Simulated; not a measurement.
Reactions of C₂H₅AlCl₂O, SMILES `CC[O][Al]([Cl])[Cl]`.

Calculated with an electronic-structure code (gas phase, PBE0-D4/def2-TZVP geometries, no zero-point term in ΔE). CCSD(T)/CBS adds triple-zeta CCSD(T) − MP2 to the extrapolated MP2 energy (def2 sets, frozen cores). This one scheme is used for every species. Elements past krypton have def2 core potentials. For Sn, Te outer-core shells are correlated without core-valence functions, which leaves a few kJ/mol of doubt a bond. Each species was taken in one conformer, which may not be the lowest.

Q: Order these by ΔE at CCSD(T)/CBS, lowest first. (Estimate.)
A. `CC[O][Al]([Cl])[Cl]` + `O[SiH3]` → `[SiH3][O][Al]([Cl])[Cl]` + `CCO`
B. `CC[O][Al]([Cl])[Cl]` + `BNC` → `BN(C)C` + `C[O][Al]([Cl])[Cl]`
C. `CC[O][Al]([Cl])[Cl]` + `[OH][SnH]([OH])[OH]` → `[CH3][Sn]([OH])([OH])[OH]` + `C[O][Al]([Cl])[Cl]`
D. `CC[O][Al]([Cl])[Cl]` + `[SiH3][TeH]` → `CC[Te][SiH3]` + `[OH][Al]([Cl])[Cl]`
E. `CC[O][Al]([Cl])[Cl]` + CH₃SH → `C[S][Al]([Cl])[Cl]` + `CCO`
F. `CC[O][Al]([Cl])[Cl]` + NH₃ → `CCN` + `[OH][Al]([Cl])[Cl]`

A: D (-53.5 kJ/mol), C (-32.4 kJ/mol), A (-23.2 kJ/mol), F (-9.4 kJ/mol), E (+25.6 kJ/mol), B (+35.4 kJ/mol).

Largest T1 diagnostic: 0.014, for `[OH][SnH]([OH])[OH]`.

Wall times of runs on species here: PBE0-D4/def2-TZVP vibrational analysis (16 runs), 7.5 s to 6.7 min each. They ran on 2 to 4 threads of various AMD EPYC, Arm Neoverse and Intel Xeon processors (where recorded), plus one NVIDIA H100 GPU for one of the runs. Some shared hosts and GPUs; development build.
